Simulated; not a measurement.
Values are calculated unless marked as measured or tabulated.
All-electron atom: the lawrencium ion Lr+ in [Hg] 5f14 6p5 7s2 7p1 (not the ground configuration). Code: a radial shooting solver on a logarithmic mesh with Libxc functionals. Model: scalar-relativistic Kohn-Sham, LDA (Slater exchange, Perdew-Wang correlation), spin-polarised, spherical densities, finite nucleus; open shells are filled with parallel spins first (spin-orbit coupling, left out, can overturn this in heavy ions); Fermi nuclear charge, rms radius 5.95 fm (estimated from 0.836 A^(1/3) + 0.57 fm).

Local quantities along the radius. ELF = 1/(1 + alpha^2) is the electron localisation function; alpha = (tau - tau_W)/tau_unif compares the Pauli kinetic energy density with that of the uniform gas (summed over spins); s = |grad rho|/(2 (3 pi^2)^(1/3) rho^(4/3)) is the reduced gradient; r v_xc is r times the local exchange-correlation potential of spin up (hartree bohr); -r V(r) is the screened charge that the Kohn-Sham potential of spin up presents (atomic units). tau is taken from the large components.

r (bohr)	ELF	alpha	s	r v_xc	-r V(r)
0.0009338	1.000	0.01844	0.9824	-0.1393	102.3
0.001286	0.999	0.02303	0.8598	-0.1743	102.0
0.001785	0.999	0.03052	0.7721	-0.2171	101.6
0.002458	0.998	0.04304	0.7196	-0.2654	101.0
0.003385	0.996	0.06634	0.6976	-0.3185	100.3
0.0047	0.987	0.1162	0.7056	-0.3746	99.35
0.006472	0.950	0.2298	0.7386	-0.4256	98.08
0.008984	0.787	0.5198	0.7703	-0.4686	96.38
0.01237	0.458	1.089	0.7026	-0.5061	94.22
0.01718	0.342	1.386	0.4471	-0.5687	91.40
0.02365	0.558	0.8891	0.2851	-0.6802	87.90
0.03257	0.746	0.5840	0.3467	-0.8062	83.56
0.04522	0.620	0.7826	0.4693	-0.8820	78.14
0.06227	0.351	1.361	0.3558	-0.9328	71.84
0.08644	0.579	0.8535	0.2013	-1.099	64.34
0.119	0.668	0.7056	0.3718	-1.223	56.17
0.1639	0.333	1.416	0.3424	-1.219	47.42
0.2276	0.617	0.7871	0.1820	-1.415	38.20
0.3134	0.639	0.7520	0.4518	-1.459	29.68
0.4351	0.293	1.553	0.3825	-1.306	21.93
0.5991	0.627	0.7708	0.2702	-1.437	15.30
0.8251	0.536	0.9304	0.4505	-1.427	9.948
1.145	0.469	1.064	0.5542	-1.317	6.270
1.577	0.402	1.219	0.8333	-1.142	4.146
2.19	0.159	2.301	1.065	-0.9070	2.887
3.015	0.365	1.319	0.8960	-0.8385	2.249
4.186	0.628	0.7690	1.468	-0.7716	1.880
5.765	0.288	1.572	3.169	-0.5672	1.583
7.939	0.027	5.973	9.094	-0.3060	1.307
11.02	0.000	56.80	41.29	-0.1055	1.105

On this mesh the ELF has minima near r = 0.017, 0.062, 0.16, 0.44, 2.2 bohr, which separate the shells, and maxima near 0.033 (0.75), 0.10 (0.69), 0.27 (0.71), 0.60 (0.63), 4.2 (0.63).

Cost: the calculation behind this needed 0.5 s of wall time on one thread of Arm Neoverse N1. The host was shared with other jobs, which can slow a run.
